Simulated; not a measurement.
CH3ClOSi (`ClC1O[SiH2]1`). Charge 0, multiplicity 1.

Cartesian coordinates in Å:
```
Cl 0.883 -0.145 -2.115
C 0.532 -0.548 -0.435
O 1.014 0.409 0.515
Si -0.661 0.401 0.543
H 0.862 -1.563 -0.235
H -1.344 1.566 -0.049
H -1.286 -0.119 1.776
```

(1) What are the harmonic wavenumbers in cm⁻¹ at PBE0-D4/def2-TZVP (finite differences of forces, unscaled)? (An estimate is asked.)

(2) Is this a minimum?

(3) Give the ideal-gas thermochemistry at 298.15 K and 1 bar (rigid rotor, harmonic oscillator; point group C1, symmetry number 1).

(4) And at 400, 500, 600, 800 and 1000 K?

Results:

(1) The program gave: 211, 363, 478, 629, 652, 702, 765, 854, 945, 1071, 1103, 1272, 2263, 2290, 3159.

(2) Yes, all 15 modes are real.

(3) Zero-point energy 100.2 kJ/mol; H(298) − E = 114.8 kJ/mol; entropy 296.5 J/(mol·K), of which translation 165.6, rotation 107.4, vibration 23.5; G(298) − E = 26.4 kJ/mol.

(4) 
```
T (K)  H − E (kJ/mol)  S (J/mol/K)  G − E (kJ/mol)
  400           123.3        320.7            -5.0
  500           132.9        342.2           -38.2
  600           143.6        361.6           -73.4
  800           167.1        395.4          -149.2
 1000           192.7        423.9          -231.2
```

Wall times of runs on this molecule (7 atoms): PBE0-D4/def2-TZVP relaxation, 25 s; PBE0-D4/def2-TZVP vibrational analysis, 76 s. They ran on 2 threads of AMD EPYC 7B13. The hosts were shared, and the program was a development build.
